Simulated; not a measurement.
A made-up structure of C₂H₄OSi, singlet:

| atom | x (Å) | y (Å) | z (Å) |
| --- | --- | --- | --- |
| O1 | -0.4055 | 1.1965 | -0.9066 |
| C2 | 0.0373 | 0.5811 | 0.2894 |
| C3 | -0.0667 | -0.9117 | 0.2345 |
| Si4 | 1.0486 | -2.1977 | 0.3776 |
| H5 | 0.0171 | 0.7331 | -1.6357 |
| H6 | -0.6076 | 0.9793 | 1.0785 |
| H7 | 1.9441 | -3.2882 | 0.5372 |
| H8 | -1.0875 | -1.2708 | 0.0359 |

It is relaxed with PBE-D4/def2-SVP and then PBE0-D4/def2-TZVP. Atoms count as bonded within 1.22 times the sum of their covalent radii (H–H: 0.88 Å). The end point is not checked to be a true minimum.

**Question.** Does its bonding change? (Judge from chemistry; the calculation decides.)

**Answer.** The calculation gives: No: no bond forms or breaks.

Where it ends: The first stage lowers the energy by 4.59 eV in 18 steps. It ends as C₂H₄OSi ([OH][CH][CH][SiH]):
O1  (-0.710, 1.183, -0.674)
C2  (-0.072, 0.360, 0.156)
C3  (0.213, -0.945, -0.039)
Si4  (1.117, -1.799, 1.323)
H5  (-0.956, 0.703, -1.474)
H6  (0.217, 0.879, 1.067)
H7  (1.178, -3.160, 0.629)
H8  (-0.106, -1.401, -0.977)
(Å)

Labels in which every atom is bracketed show which atoms are joined, not bond orders.

For scale, one of the runs: PBE0-D4/def2-TZVP relaxation, 154 basis functions, launched by `dft run in.yaml --threads 2 --pin off --events-out ev --progress --plain --max-ram 4352MiB`. The run took about 23 s on 2 CPU threads of an Arm Neoverse V2 (shared host).
